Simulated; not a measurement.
Mulliken charges of CH5FOSSi, SMILES `C[Si](O)(F)S` from B3LYP/def2-TZVPP (PBE0-D4/def2-TZVP geometry).

```json
{"atom": "C1", "x (Å)": "-1.449", "y (Å)": "-0.160", "z (Å)": "0.102", "charge (e)": "-0.405"}
{"atom": "Si2", "x (Å)": "0.374", "y (Å)": "-0.083", "z (Å)": "-0.171", "charge (e)": "0.775"}
{"atom": "O3", "x (Å)": "1.272", "y (Å)": "-0.260", "z (Å)": "1.184", "charge (e)": "-0.396"}
{"atom": "F4", "x (Å)": "0.779", "y (Å)": "-1.294", "z (Å)": "-1.139", "charge (e)": "-0.325"}
{"atom": "S5", "x (Å)": "0.857", "y (Å)": "1.787", "z (Å)": "-1.040", "charge (e)": "-0.284"}
{"atom": "H6", "x (Å)": "-1.988", "y (Å)": "0.018", "z (Å)": "-0.832", "charge (e)": "0.112"}
{"atom": "H7", "x (Å)": "-1.760", "y (Å)": "0.590", "z (Å)": "0.831", "charge (e)": "0.117"}
{"atom": "H8", "x (Å)": "-1.735", "y (Å)": "-1.146", "z (Å)": "0.475", "charge (e)": "0.098"}
{"atom": "H9", "x (Å)": "1.559", "y (Å)": "-1.147", "z (Å)": "1.407", "charge (e)": "0.192"}
{"atom": "H10", "x (Å)": "2.173", "y (Å)": "1.642", "z (Å)": "-0.815", "charge (e)": "0.116"}
```

Q: By hand: the dipole of these point charges (1 e Å = 4.8032 D).

A: Σ q r = (-0.171, -0.055, 0.249) e Å, of length 0.307 e Å = 1.47 D.

Q: How does the dipole of the full density compare? (Best estimate.)

A: The calculation gave: (-0.075, -0.214, 0.236) e Å, 1.57 D; the point charges give 0.94 times that, at 34° from its direction.

Point charges leave out the atoms' own dipoles, such as those of lone pairs, and Mulliken's split depends on the basis, so the two needn't agree.

B3LYP here is the variant with VWN-RPA as its local correlation; programs differ in this.

Wall times of runs on this molecule (10 atoms): PBE0-D4/def2-TZVPP single point, 3.1 s; PBE0-D4/def2-TZVP relaxation, 33 s; PBE0-D4/def2-TZVP vibrational analysis, 2.2 min. They ran on 4 threads of Arm Neoverse V1. The hosts were shared, so the times are rough. The program was a development build.
